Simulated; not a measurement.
All-electron atom: Pa3+ in [Rn] 5f0.75 6d1.25 (fractional occupations, a model configuration).

All-electron calculation, scalar-relativistic Kohn-Sham, BLYP, spin-unpolarised, spherical densities, finite nucleus; Fermi nuclear charge, rms radius 5.6995 fm. Program: a radial shooting solver on a logarithmic mesh with Libxc functionals.

Energy parts (eV):
total: -739886.65
kinetic: 865223.47
electron-nucleus: -1866042.04
Hartree: 273524.03
exchange-correlation: -12592.11

Orbitals (lengths in bohr, moments of r in powers of bohr):
orbital  occ.  eigenvalue (eV)      <r^2>       <r^4>
1s          2        -112926.2  0.0002701   2.077e-07
2s          2        -21052.06   0.004041  0.00002860
2p          6        -17572.25   0.003591  0.00002573
3s          2        -5316.423    0.02588    0.001010
3p          6        -4347.108    0.02762    0.001194
3d         10        -3488.707    0.02299   0.0009207
4s          2        -1365.508     0.1199     0.02056
4p          6        -1048.527     0.1396     0.02841
4d         10        -723.6847     0.1526     0.03592
4f         14        -377.6007     0.1538     0.04250
5s          2        -322.7508     0.5190      0.3777
5p          6        -225.2443     0.6593      0.6207
5d         10        -121.0576     0.9235       1.287
5f       0.75         -28.3081      2.372       10.87
6s          2         -71.5237      2.445       8.469
6p          6         -47.0657      3.570       18.46
6d       1.25         -23.5765      7.174       78.12

The highest occupied level is 6d at -23.577 eV. Summed over all electrons, <r^2> = 56.52 bohr^2, which gives a Langevin (diamagnetic) susceptibility term of -44.8 x 10^-6 cm^3/mol.

Run time: the calculation behind this took 0.15 s of wall time on one thread (processor not recorded).
